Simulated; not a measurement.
## Four-centre ligand exchange

Start structure (SnH6Se, singlet), relaxed at PBE0-D4/def2-TZVP:

Sn1  (-1.370, -0.144, -0.567)
H2  (-0.279, -1.449, -0.672)
H3  (-0.691, 1.242, -1.289)
H4  (-1.756, 0.168, 1.061)
H5  (-2.799, -0.560, -1.409)
H6  (2.197, -0.670, 1.561)
Se7  (2.025, 0.765, 1.313)
H8  (2.672, 0.648, 0.002)
(Å)

The step: H₂Se + SnH₄ → SnH₄Se ([SeH][SnH3]) + H₂; bonds formed: Sn1–Se7, H2–H6; bonds broken: Sn1–H2, H6–Se7. Computed with an electronic-structure code (basis: def2-TZVPP and def2-QZVPP); correlated methods freeze the cores. Filled d shells of the heavier atoms are correlated. Core potentials replace the inner electrons of the atoms past krypton. The def2 sets are not built for correlating such inner shells, so the correlated values are less sure here. Extrapolation: Hartree–Fock as exp(−7.88 √X), correlation as X^−2.97. Energies below are by CCSD(T) at an estimated basis limit (MP2 extrapolated from triple and quadruple zeta, plus CCSD(T) − MP2 in triple zeta).

(1) What are the electronic barrier and the energy of the step, from the start structure to the end structure? (Judge from chemistry; the value comes from the calculation.)

No T1 diagnostic of these runs exceeds 0.014.

## Answers

(1) By the calculation: Barrier 39.67 kcal/mol; step energy -13.98 kcal/mol (downhill); reverse barrier, their difference, 53.64 kcal/mol. Barrier and step energy count from the start structure, the reverse barrier from the end structure.

The saddle point: One imaginary mode of 1262i cm⁻¹.
```
   pair  start (Å)  saddle (Å)  end (Å)
Sn1–Se7       3.99        2.98     2.53
  H2–H6       3.42        0.97     0.75
 Sn1–H2       1.70        1.99     4.23
 H6–Se7       1.47        1.85     3.26
```

Zero-point energy (harmonic, PBE0-D4): ZPE is 25.62 kcal/mol at the start and 24.86 kcal/mol at the saddle, so the barrier goes from 39.67 to 38.90 kcal/mol.

Labels in which every atom is bracketed show which atoms are joined, not bond orders.

For scale, one of the runs: CCSD(T)/def2-TZVPP, 182 basis functions, launched by `dft run in.yaml --threads 4 --pin off --events-out ev --progress --plain --max-ram 9574MiB`. The run took 42 s on 4 CPU threads of an AMD EPYC 7R43 (shared host), with 2 GiB of host memory at its peak.
